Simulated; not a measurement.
Isolated molecules relaxed with PBE0-D4/def2-TZVP; ΔE leaves out vibrations. CCSD(T)/CBS adds triple-zeta CCSD(T) − MP2 to the extrapolated MP2 energy (def2 sets, frozen cores). This one scheme is used for every species. Functionals use def2-TZVPP. Each species was taken in one conformer, which may not be the lowest.

`B[SiH2][SiH](C)F` + NH₃ → `C[SiH](F)[SiH2]N` + BH₃  (cleavage of the Si–B bond)

```
             level  ΔE (kJ/mol)
            PBE-D4        -20.6
            B2PLYP        -44.8
            r2SCAN        -31.5
  CCSD(T)/def2-SVP        -33.8
     HF/def2-TZVPP        -62.9
    MP2/def2-TZVPP        -48.9
   CCSD/def2-TZVPP        -43.6
SCS-MP2/def2-QZVPP        -53.1
```

**Question.** What does CCSD(T)/CBS give? (Estimate.)

**Answer.** Computed: -41.2 kJ/mol. The listed levels differ from it by 20.6, -3.6, 9.7, 7.4, -21.7, -7.7, -2.4, -11.9 kJ/mol.

Largest T1 diagnostic among the species: 0.013.

From r2SCAN to r2SCAN0 (25 % exact exchange), in def2-TZVPP and without D4, ΔE moves by −5.3 kJ/mol. In def2-TZVPP, CCSD(T) changes the Hartree–Fock value by +22.4 kJ/mol (the triples alone add +3.1 kJ/mol) and MP2 changes it by +14.0 kJ/mol.

CCSD(T)/CBS has its own doubt, a few kJ/mol and more with outer-core shells, so smaller differences from it don't rank the levels.

Wall times of runs on species here (4 to 13 atoms): PBE0-D4/def2-TZVPP single point (4 runs), 0.45 to 3.8 s each; CCSD(T)/def2-TZVPP single point (4 runs), 0.85 s to 4.4 min each. They ran on 2 to 4 threads of various AMD EPYC and Arm Neoverse processors (where recorded). Some hosts were shared with other jobs. The program was a development build.
